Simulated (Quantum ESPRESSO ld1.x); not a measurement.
All-electron atom: the thorium ion Th2+ in [Rn] 5f1 6d1. All-electron calculation, Dirac Kohn-Sham, PBEsol, spin-unpolarised, spherical densities, point nucleus; open shells fill j = l - 1/2 first. Program: ld1.x of Quantum ESPRESSO 7.5. Some entries of the table are withheld. Estimate them.

orbital  occ.  eigenvalue (eV)  <1/r> (bohr^-1)
1s1/2       2          -109790            118.3
2s1/2       2              (1)            29.75
2p1/2       2         -19599.0            29.64
2p3/2       4         -16165.9            22.21
3s1/2       2         -5102.79            10.84
3p1/2       2         -4765.86            10.73
3p3/2       4         -3979.54            8.773
3d3/2       4         -3443.01            8.677
3d5/2       6         -3281.70            8.274
4s1/2       2         -1288.21            4.639
4p1/2       2         -1137.70              (2)
4p3/2       4         -934.964              (3)
4d3/2       4         -694.341              (4)
4d5/2       6         -656.864              (5)
4f5/2       6         -341.120            3.248
4f7/2       8         -331.567            3.194
5s1/2       2         -289.936            2.038
5p1/2       2         -232.696            1.924
5p3/2       4         -186.235            1.676
5d3/2       4         -102.832              (6)
5d5/2       6         -96.0427              (7)
6s1/2       2         -55.5566           0.8537
6p1/2       2         -39.4065              (8)
6p3/2       4         -31.8720              (9)
6d3/2       1         -13.9576           0.4507
5f5/2       1         -13.7473           0.8207
6d5/2       0         -13.3558           0.4338
5f7/2       0         -13.1506           0.7984

Answer. 
(1) 2s1/2 eigenvalue (eV): -20342.6
(2) 4p1/2 <1/r> (bohr^-1): 4.525
(3) 4p3/2 <1/r> (bohr^-1): 3.849
(4) 4d3/2 <1/r> (bohr^-1): 3.667
(5) 4d5/2 <1/r> (bohr^-1): 3.525
(6) 5d3/2 <1/r> (bohr^-1): 1.448
(7) 5d5/2 <1/r> (bohr^-1): 1.396
(8) 6p1/2 <1/r> (bohr^-1): 0.7529
(9) 6p3/2 <1/r> (bohr^-1): 0.6542

The run behind this took 0.98 s of wall time on one thread of Intel Xeon at 2.6 GHz. The host was shared, so the time is rough.
